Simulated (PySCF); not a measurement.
Isomers of C6H10FNSi.

All values: PBE0/pcSseg-1 (PySCF) at GFN2-xTB geometries, gas phase, one conformer each.

**Question.** Rank by LUMO energy, highest first.
A. `[CH3:1][C@H:2]([SiH3:3])/[C:4]([C:5]#[N:6])=[CH:7]/[CH2:8][F:9]` with C1–C2–C4–C5 49°, C4–C7–C8–F9 150°
B. `[CH:1]#[C:2][C@@H:3]1[CH2:4][CH2:5][C@H:6]1[NH:7][SiH2:8][F:9]` with C5–C6–N7–Si8 -162°, C6–N7–Si8–F9 -179°, C2–C3–C4–C5 -132°, C3–C4–C5–C6 13°, C4–C5–C6–N7 -135°, C2–C3–C6–C5 133°
C. `[CH3:1][C@@H:2]([F:3])[C@@H:4]1[CH2:5][CH2:6][Si@H:7]1[C:8]#[N:9]` with C1–C2–C4–C5 -60°, C2–C4–C5–C6 -135°, C4–C5–C6–Si7 14°, C5–C6–Si7–C8 -121°, C2–C4–Si7–C6 131°
D. `[N:1]#[C:2][C@@H:3]1[CH2:4][CH2:5][SiH2:6][C@H:7]1[CH2:8][F:9]` with Si6–C7–C8–F9 51°, C2–C3–C4–C5 -173°, C3–C4–C5–Si6 38°, C4–C5–Si6–C7 -14°, C5–Si6–C7–C8 -135°
E. `[CH2:1]=[N:2][C@@H:3]([CH3:4])[Si@H:5]([F:6])[C:7]#[C:8][CH3:9]` with C1–N2–C3–C4 137°, N2–C3–Si5–F6 -174°

**Answer.** B (0.36 eV), D (0.21 eV), E (-0.55 eV), C (-0.93 eV), A (-1.64 eV).

**Question.** Rank by the highest IAO charge on any atom, highest value first.
A. `[CH2:1]=[N:2][C@@H:3]([CH3:4])[Si@H:5]([F:6])[C:7]#[C:8][CH3:9]` with C1–N2–C3–C4 137°, N2–C3–Si5–F6 -174°
B. `[CH2:1]=[C:2]([F:3])[CH2:4][SiH2:5][CH2:6][CH2:7][C:8]#[N:9]` with C1–C2–C4–Si5 -111°, C2–C4–Si5–C6 172°, C4–Si5–C6–C7 -175°, Si5–C6–C7–C8 180°
C. `[CH3:1][C@H:2]([SiH3:3])/[C:4]([C:5]#[N:6])=[CH:7]/[CH2:8][F:9]` with C1–C2–C4–C5 49°, C4–C7–C8–F9 150°
D. `[CH3:1][C@@H:2]([F:3])[C@@H:4]1[CH2:5][CH2:6][Si@H:7]1[C:8]#[N:9]` with C1–C2–C4–C5 -60°, C2–C4–C5–C6 -135°, C4–C5–C6–Si7 14°, C5–C6–Si7–C8 -121°, C2–C4–Si7–C6 131°
E. `[NH2:1][CH2:2][C:3]#[C:4][CH2:5][Si@@H:6]1[CH2:7][C@H:8]1[F:9]` with H–N1–C2–C3 60° and -59°, C4–C5–Si6–C7 26°
F. `[N:1]#[C:2][C@@H:3]1[CH2:4][CH2:5][SiH2:6][C@H:7]1[CH2:8][F:9]` with Si6–C7–C8–F9 51°, C2–C3–C4–C5 -173°, C3–C4–C5–Si6 38°, C4–C5–Si6–C7 -14°, C5–Si6–C7–C8 -135°

**Answer.** A (+1.227 e), D (+0.870 e), E (+0.790 e), B (+0.771 e), F (+0.735 e), C (+0.599 e).

**Question.** Rank by the lowest IAO charge on any atom, highest value first.
A. `[CH:1]#[C:2][C@@H:3]1[CH2:4][CH2:5][C@H:6]1[NH:7][SiH2:8][F:9]` with C5–C6–N7–Si8 -162°, C6–N7–Si8–F9 -179°, C2–C3–C4–C5 -132°, C3–C4–C5–C6 13°, C4–C5–C6–N7 -135°, C2–C3–C6–C5 133°
B. `[NH2:1][CH2:2][C:3]#[C:4][CH2:5][Si@@H:6]1[CH2:7][C@H:8]1[F:9]` with H–N1–C2–C3 60° and -59°, C4–C5–Si6–C7 26°
C. `[CH3:1][C@@H:2]([F:3])[C@@H:4]1[CH2:5][CH2:6][Si@H:7]1[C:8]#[N:9]` with C1–C2–C4–C5 -60°, C2–C4–C5–C6 -135°, C4–C5–C6–Si7 14°, C5–C6–Si7–C8 -121°, C2–C4–Si7–C6 131°
D. `[H]/[N:7]=[CH:6]\[C@@H:5]1[SiH2:4]/[C:3](=[CH:2]\[CH3:1])[C@H:8]1[F:9]` with Si4–C5–C6–N7 -97°, C2–C3–Si4–C5 -164°, C3–Si4–C5–C6 -129°, Si4–C5–C8–F9 131°, C2–C3–C8–C5 163°
E. `[CH3:1][C@H:2]([SiH3:3])/[C:4]([C:5]#[N:6])=[CH:7]/[CH2:8][F:9]` with C1–C2–C4–C5 49°, C4–C7–C8–F9 150°

**Answer.** E (-0.417 e), D (-0.450 e), C (-0.533 e), B (-0.563 e), A (-0.683 e).

All values together:

| SMILES | μ (D) | HOMO (eV) | LUMO (eV) | lowest IAO charge (e) | highest IAO charge (e) | lowest Hirshfeld charge (e) | highest Hirshfeld charge (e) |
| --- | --- | --- | --- | --- | --- | --- | --- |
| N#C[C@@H]1CC[SiH2][C@H]1CF | 3.62 | -8.61 | 0.21 | -0.543 (C) | +0.735 (Si) | -0.235 (N) | +0.346 (Si) |
| [H]/N=C\[C@@H]1[SiH2]/C(=C\C)[C@H]1F | 3.79 | -7.19 | -0.94 | -0.450 (N) | +0.719 (Si) | -0.251 (N) | +0.346 (Si) |
| C=C(F)C[SiH2]CCC#N | 2.74 | -7.38 | 0.13 | -0.557 (C) | +0.771 (Si) | -0.235 (N) | +0.352 (Si) |
| NCC#CC[Si@@H]1C[C@H]1F | 2.24 | -6.89 | 0.38 | -0.563 (N) | +0.790 (Si) | -0.236 (N) | +0.336 (Si) |
| C#C[C@@H]1CC[C@H]1N[SiH2]F | 1.93 | -6.89 | 0.36 | -0.683 (N) | +1.214 (Si) | -0.244 (N) | +0.453 (Si) |
| C=N[C@@H](C)[Si@H](F)C#CC | 3.28 | -7.28 | -0.55 | -0.538 (F) | +1.227 (Si) | -0.204 (F) | +0.447 (Si) |
| C[C@H]([SiH3])/C(C#N)=C/CF | 3.22 | -7.70 | -1.64 | -0.417 (C) | +0.599 (Si) | -0.208 (N) | +0.316 (Si) |
| C[C@@H](F)[C@@H]1CC[Si@H]1C#N | 3.50 | -8.35 | -0.93 | -0.533 (C) | +0.870 (Si) | -0.200 (N) | +0.407 (Si) |

Conformers: `[N:1]#[C:2][C@@H:3]1[CH2:4][CH2:5][SiH2:6][C@H:7]1[CH2:8][F:9]` with Si6–C7–C8–F9 51°, C2–C3–C4–C5 -173°, C3–C4–C5–Si6 38°, C4–C5–Si6–C7 -14°, C5–Si6–C7–C8 -135°; `[H]/[N:7]=[CH:6]\[C@@H:5]1[SiH2:4]/[C:3](=[CH:2]\[CH3:1])[C@H:8]1[F:9]` with Si4–C5–C6–N7 -97°, C2–C3–Si4–C5 -164°, C3–Si4–C5–C6 -129°, Si4–C5–C8–F9 131°, C2–C3–C8–C5 163°; `[CH2:1]=[C:2]([F:3])[CH2:4][SiH2:5][CH2:6][CH2:7][C:8]#[N:9]` with C1–C2–C4–Si5 -111°, C2–C4–Si5–C6 172°, C4–Si5–C6–C7 -175°, Si5–C6–C7–C8 180°; `[NH2:1][CH2:2][C:3]#[C:4][CH2:5][Si@@H:6]1[CH2:7][C@H:8]1[F:9]` with H–N1–C2–C3 60° and -59°, C4–C5–Si6–C7 26°; `[CH:1]#[C:2][C@@H:3]1[CH2:4][CH2:5][C@H:6]1[NH:7][SiH2:8][F:9]` with C5–C6–N7–Si8 -162°, C6–N7–Si8–F9 -179°, C2–C3–C4–C5 -132°, C3–C4–C5–C6 13°, C4–C5–C6–N7 -135°, C2–C3–C6–C5 133°; `[CH2:1]=[N:2][C@@H:3]([CH3:4])[Si@H:5]([F:6])[C:7]#[C:8][CH3:9]` with C1–N2–C3–C4 137°, N2–C3–Si5–F6 -174°; `[CH3:1][C@H:2]([SiH3:3])/[C:4]([C:5]#[N:6])=[CH:7]/[CH2:8][F:9]` with C1–C2–C4–C5 49°, C4–C7–C8–F9 150°; `[CH3:1][C@@H:2]([F:3])[C@@H:4]1[CH2:5][CH2:6][Si@H:7]1[C:8]#[N:9]` with C1–C2–C4–C5 -60°, C2–C4–C5–C6 -135°, C4–C5–C6–Si7 14°, C5–C6–Si7–C8 -121°, C2–C4–Si7–C6 131°.

Run times: 8 timed runs behind this (PBE0/pcSseg-1 NMR shielding; inputs of 19 atoms) took 19 to 88 s of wall time each (median 72 s), on one thread of various AMD EPYC and Arm Neoverse processors. The hosts were shared with other jobs, which can slow a run.
